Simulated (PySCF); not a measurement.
The aim was a calculation of F$_{4}$Ti, charge -1, doublet, at a GFN2-xTB geometry (such geometries of metal compounds can be far from the true shape) (the multiplicity is a formal guess) with Hartree–Fock (PySCF).

Here is a job for PySCF.
```python
from pyscf import gto, scf

mol = gto.M(
    atom='''
Ti
F  1 1.797392
F  1 1.797392 2 99.877133
F  1 1.797392 2 99.877133 3 -135.004363
F  1 1.797392 4 99.877133 2 135.004363
''',
    basis='6-311g**',
    charge=-1,
    spin=1,
    verbose=4,
)

mf = scf.UHF(mol)
mf.kernel()
mf.analyze()
```

Output, abridged:

```
Traceback (most recent call last):
  File "site-packages/pyscf/gto/basis/__init__.py", line 718, in load
  File "site-packages/pyscf/gto/basis/parse_nwchem.py", line 102, in load
pyscf.lib.exceptions.BasisNotFoundError: Basis set not found for Ti

During handling of the above exception, another exception occurred:

Traceback (most recent call last):
  File "site-packages/pyscf/gto/basis/__init__.py", line 737, in load
  File "site-packages/basis_set_exchange/api.py", line 246, in get_basis
KeyError: 'Element ti (Z=22) not found in basis 6-311g** version 0'

During handling of the above exception, another exception occurred:

Traceback (most recent call last):
  File "input.py", line 3, in <module>
    mol = gto.M(
          ^^^^^^
  File "site-packages/pyscf/gto/mole.py", line 119, in M
  File "site-packages/pyscf/gto/mole.py", line 2563, in build
  File "site-packages/pyscf/gto/mole.py", line 458, in format_basis
  File "site-packages/pyscf/gto/mole.py", line 493, in converter
  File "site-packages/pyscf/gto/mole.py", line 486, in load
  File "site-packages/pyscf/gto/basis/__init__.py", line 740, in load
pyscf.lib.exceptions.BasisNotFoundError: Basis set not found for Ti in 6-311g**
```

Task: Find the mistake and give the fix.

Result: 6-311G** has no functions for one of the elements. The program stops before any SCF cycle: `pyscf.lib.exceptions.BasisNotFoundError: Basis set not found for Ti in 6-311g**`. Mend: use a set that covers all elements, such as def2-SVP.
```diff
 ''',
-    basis='6-311g**',
+    basis='def2-svp',
     charge=-1,
```
The mended run converges to -1246.07509 Eh.
